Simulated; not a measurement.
`F[Si]1([SiH3])CC1` + `CB(C)N` → `CB(C)N[SiH3]` + `F[SiH]1CC1` at 400 K and 1 bar (cleavage of the Si–Si bond).

Computed with an electronic-structure code on PBE0-D4/def2-TZVP structures; ΔE is electronic, products minus reactants. CCSD(T)/CBS is the MP2 limit (def2-TZVPP, def2-QZVPP) plus CCSD(T) − MP2 in def2-TZVPP, frozen cores. One conformer a species, not always the lowest.

| species | CCSD(T)/CBS energy (Eh) | H − E (kJ/mol) | S (J/(mol·K)) |
| --- | --- | --- | --- |
| `F[Si]1([SiH3])CC1` | -758.28851 | 250.3 | 396.1 |
| `CB(C)N` | -160.48988 | 305.4 | 342.9 |
| `CB(C)N[SiH3]` | -450.78486 | 354.3 | 416.9 |
| `F[SiH]1CC1` | -468.00632 | 194.0 | 320.6 |

H − E and S are ideal-gas, rigid-rotor, harmonic terms from PBE0-D4/def2-TZVP, for one conformer and one mirror image of each species. 1 Eh = 2625.50 kJ/mol, R = 8.31446 J/(mol·K).

By hand: ΔE, ΔH, ΔS and ΔG.

ΔE = (-450.78486) + (-468.00632) − (-758.28851) − (-160.48988) = -0.01279 Eh = -33.6 kJ/mol. Δ(H − E) = 354.3 + 194.0 − 250.3 − 305.4 = -7.4, so ΔH = -41.0 kJ/mol. ΔS = 416.9 + 320.6 − 396.1 − 342.9 = -1.5 J/(mol·K). ΔG = -41.0 − 400 × (-1.5)/1000 = -40.4 kJ/mol.

By hand: the equilibrium constant, and the temperature at which ΔG would vanish if ΔH and ΔS stayed fixed.

log₁₀ K = −ΔG/(RT ln 10) = 5.3. ΔG = 0 at ΔH/ΔS = 27333 K, far beyond where these terms or the molecules hold.

The number of gas molecules stays the same, so ΔS is small and ΔH decides. A doubt of 5 kJ/mol in ΔE shifts log₁₀ K by 0.7 here. Other conformers and mirror images would add mixing entropy, several J/(mol·K) or more a flexible species. Modes under 60 cm⁻¹, often nearly free rotors, make the harmonic entropy too high. These are equilibria of isolated gas molecules and say nothing of rates. Largest T1 diagnostic: 0.012 (customary marks: 0.02 for closed shells, 0.045 for open ones).

Wall-clock times of runs on species here (9 to 15 atoms): PBE0-D4/def2-TZVPP single point (4 runs), 3.1 to 4.1 s each; MP2/def2-QZVPP single point (4 runs), 24 to 42 s each; PBE0-D4/def2-TZVP relaxation (4 runs), 29 to 67 s each; CCSD(T)/def2-TZVPP single point (4 runs), 58 s to 10 min each; PBE0-D4/def2-TZVP vibrational analysis (4 runs), 2.2 to 4.8 min each. They ran on 2 to 4 threads of Arm Neoverse V1 or Intel Xeon Platinum 8259CL (where recorded). Some hosts were shared, and the program was a development build.
